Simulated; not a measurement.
Values are calculated unless marked as measured or tabulated.
C, configuration 1s1.5 2s2 2p2 3p0.5 (fractional occupations, a model configuration).

Code: a radial shooting solver on a logarithmic mesh with Libxc functionals. Model: scalar-relativistic Kohn-Sham, BP86, spin-polarised, spherical densities, finite nucleus; open shells are filled with parallel spins first; Fermi nuclear charge, rms radius 2.4702 fm.

Energy parts (eV):
| part | energy |
|---|---|
| total | -888.233 |
| kinetic | 885.751 |
| electron-nucleus | -2057.743 |
| Hartree | 405.576 |
| exchange-correlation | -121.818 |

Orbitals (lengths in bohr, moments of r in powers of bohr):
orbital	occ.	eigenvalue (eV)	<r>	<r^2>
1s up	1	-306.7767	0.2625	0.09304
1s down	0.5	-295.7763	0.2644	0.09447
2s up	1	-20.6222	1.417	2.406
2s down	1	-17.2031	1.484	2.654
2p up	2	-11.8472	1.437	2.629
3p up	0.5	-0.9596	8.837	88.89

The highest occupied level is 3p up at -0.960 eV. The electron density at the nucleus is 105.3 e/bohr^3 (large components only).

Empty levels of this run are not shown, since the potential may be unsettled where no density lies.

Cost: the run behind this took 0.24 s of wall time on one thread (processor not recorded).
